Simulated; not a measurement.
Values are calculated unless marked as measured or tabulated.
Bk IV, 94 electrons, occupied as [Rn] 5f8. Code: a radial shooting solver on a logarithmic mesh with Libxc functionals. Model: scalar-relativistic Kohn-Sham, LDA (Slater exchange, Perdew-Zunger correlation), spin-unpolarised, spherical densities, point nucleus.

Unscreened Slater integrals over Kohn-Sham orbitals (hartree).

F0(5f,5f): 0.78553
F2(5f,5f): 0.38872
F4(5f,5f): 0.25318
F6(5f,5f): 0.18564
F0(5f,6p): 0.62523
F2(5f,6p): 0.27687
G2(5f,6p): 0.18198
G4(5f,6p): 0.13444
F0(5f,6s): 0.72157
G3(5f,6s): 0.22721
F0(5f,5d): 0.91762
F2(5f,5d): 0.43583
F4(5f,5d): 0.28121
G1(5f,5d): 0.51952
G3(5f,5d): 0.32112
G5(5f,5d): 0.22926
F0(6p,6p): 0.55420
F2(6p,6p): 0.30373
F0(6p,6s): 0.60649
G1(6p,6s): 0.37343
F0(6p,5d): 0.67698
F2(6p,5d): 0.22300
G1(6p,5d): 0.063700
G3(6p,5d): 0.061179
F0(6s,6s): 0.68552
F0(6s,5d): 0.80709
G2(6s,5d): 0.13909
F0(5d,5d): 1.1406
F2(5d,5d): 0.60302
F4(5d,5d): 0.41131

Derived for the open shells (J is the average intra-shell exchange parameter used in DFT+U). 5f: F4/F2 = 0.651, F6/F2 = 0.478, J = (286 F2 + 195 F4 + 250 F6)/6435 = 0.03216 hartree.

Run time: the run behind this needed 0.25 s (wall time) on one thread (processor not recorded).
